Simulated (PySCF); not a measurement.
**Spinor energies of Cf⁶²⁺ (californium, charge +62)**

Start: [Kr]. Calculated with PySCF 2.14 in an uncontracted even-tempered set (16 s from 11 bohr⁻², ratio 2.8; 14 p from 15 bohr⁻², ratio 2.8; 9 d from 26 bohr⁻², ratio 2.8; 4 f from 65 bohr⁻², ratio 3): generalised Hartree-Fock with the X2C-1e Hamiltonian and a Gaussian nucleus; spin-orbit coupling (SO) screened by Boettger's factors.

```csv
spinor shell,electrons,"ε, screened SO (eV)",weight of nominal j (screened SO),"rms radius, screened SO (bohr)"
1s1/2,2,-139498.2,1.000,0.0138
2s1/2,2,-29928.7,1.000,0.0560
2p1/2,2,-29036.7,1.000,0.0466
2p3/2,4,-23764.6,1.000,0.0570
3s1/2,2,-10412.8,1.000,0.142
3p1/2,2,-10019.2,1.000,0.134
3p3/2,4,-8723.5,1.000,0.153
3d3/2,4,-8138.7,1.000,0.132
3d5/2,6,-7883.5,1.000,0.136
4s1/2,2,-4919.7,1.000,0.296
4p1/2,2,-4750.1,1.000,0.288
```

(1) Where does 4p3/2 lie, and what is the 4p spin-orbit splitting (screened SO)?

```
   quantity   screened SO
E (hartree)  -29819.74671
        M_J             0
       ⟨J²⟩         0.000
       ⟨L²⟩         0.285
       ⟨S²⟩         0.285
```

Breit and QED terms are absent; they matter most for the inner s and p1/2 levels.

Densities and radii are taken from the X2C orbitals without a picture-change correction, which distorts them close to the nucleus.

## Answers

(1) At -4320.7 eV, 429.36 eV above 4p1/2.
